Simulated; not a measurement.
Results of a calculation; reference values are marked as such.
Mc, configuration [Rn] 5f14 6d10 7p5 (a chosen configuration; the ground configuration is not known). Code: a radial shooting solver on a logarithmic mesh with Libxc functionals. Model: scalar-relativistic Kohn-Sham, PBE, spin-polarised, spherical densities, finite nucleus; open shells are filled with parallel spins first (spin-orbit coupling, left out, can overturn this in heavy ions); Fermi nuclear charge, rms radius 6.1 fm (estimated from 0.836 A^(1/3) + 0.57 fm).

Unscreened Slater integrals over Kohn-Sham orbitals (hartree). They are taken over the spin-up orbitals.

\begin{tabular}{lr}
integral & value \\ \hline
F0(7p,7p) & 0.29881 \\
F2(7p,7p) & 0.16185 \\
F0(7p,6d) & 0.36701 \\
F2(7p,6d) & 0.12377 \\
G1(7p,6d) & 0.051910 \\
G3(7p,6d) & 0.042259 \\
F0(7p,6p) & 0.37838 \\
F2(7p,6p) & 0.089591 \\
G0(7p,6p) & 0.013156 \\
G2(7p,6p) & 0.018493 \\
F0(6d,6d) & 0.62255 \\
F2(6d,6d) & 0.33460 \\
F4(6d,6d) & 0.22648 \\
F0(6d,6p) & 0.70204 \\
F2(6d,6p) & 0.35378 \\
G1(6d,6p) & 0.40283 \\
G3(6d,6p) & 0.25566 \\
F0(6p,6p) & 0.83584 \\
F2(6p,6p) & 0.45911 \\
\end{tabular}

Derived for the open shells (J is the average intra-shell exchange parameter used in DFT+U). 7p: J = F2/5 = 0.03237 hartree.

Timing: the run behind this took 0.38 s of wall time on one thread (processor not recorded).
